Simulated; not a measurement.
`C[SiH](C)I` → `CI` + `C[SiH]`  (silylene formation by 1,1-elimination)

Gas-phase electronic energies from the program, PBE0-D4/def2-TZVP geometries. CCSD(T)/CBS is the MP2 limit (def2-TZVPP, def2-QZVPP) plus CCSD(T) − MP2 in def2-TZVPP, frozen cores. This one scheme is used for every species. def2 core potentials past Kr. For I outer-core shells are correlated without core-valence functions, which leaves a few kJ/mol of doubt a bond.

`C[SiH](C)I`:

Z-matrix (Å, degrees):
```
C
Si 1 1.862
H 1 1.092 2 110.7
H 1 1.094 2 109.9 3 -119.8
H 1 1.091 2 110.9 3 120.3
C 2 1.862 1 112.6 3 58.6
I 2 2.461 1 108.5 3 -61.5
H 2 1.486 1 110.7 3 -177.0
H 6 1.094 2 109.9 1 61.3
H 6 1.092 2 110.7 1 -58.5
H 6 1.091 2 111.0 1 -178.8
```

`CI`:

```xyz
5

C     0.089   -0.125   -0.168
I    -0.745    1.046    1.402
H    -0.218    0.318   -1.110
H     1.169   -0.103   -0.057
H    -0.295   -1.136   -0.067
```

`C[SiH]`:

```xyz
6

C    -0.018    0.483   -0.215
Si    0.503   -0.636    1.219
H     0.426    0.117   -1.150
H     0.255    1.530   -0.077
H    -1.104    0.413   -0.359
H    -0.064   -1.907    0.582
```

| species | CCSD(T)/CBS(def2) energy (Eh) |
| --- | --- |
| `C[SiH](C)I` | -666.90817 |
| `CI` | -337.29646 |
| `C[SiH]` | -329.46712 |

Task: Work out ΔE.

Result: ΔE = (-337.29646) + (-329.46712) − (-666.90817) = 0.14459 Eh = +379.6 kJ/mol.

Largest T1 diagnostic among the species: 0.012.

In def2-TZVPP, CCSD(T) changes the Hartree–Fock value by +7.3 kJ/mol (the triples alone add +2.7 kJ/mol) and MP2 changes it by +35.2 kJ/mol. From BLYP to BHLYP (50 % exact exchange), in def2-TZVPP and without D4, ΔE moves by +40.7 kJ/mol.

Wall-clock times of runs on species here (5 to 11 atoms): PBE0-D4/def2-TZVPP single point (3 runs), 0.6 to 3.5 s each on 2 to 4 threads; PBE0-D4/def2-TZVP relaxation (3 runs), 3.8 to 21 s each on 2 to 4 threads; MP2/def2-QZVPP single point, 24 s on 4 threads; CCSD(T)/def2-QZVPP single point (2 runs), 63 s to 3.9 min each on 2 to 4 threads. They ran on Arm Neoverse V1 or Arm Neoverse V2 (where recorded). Some hosts were shared with other jobs. The program was a development build.
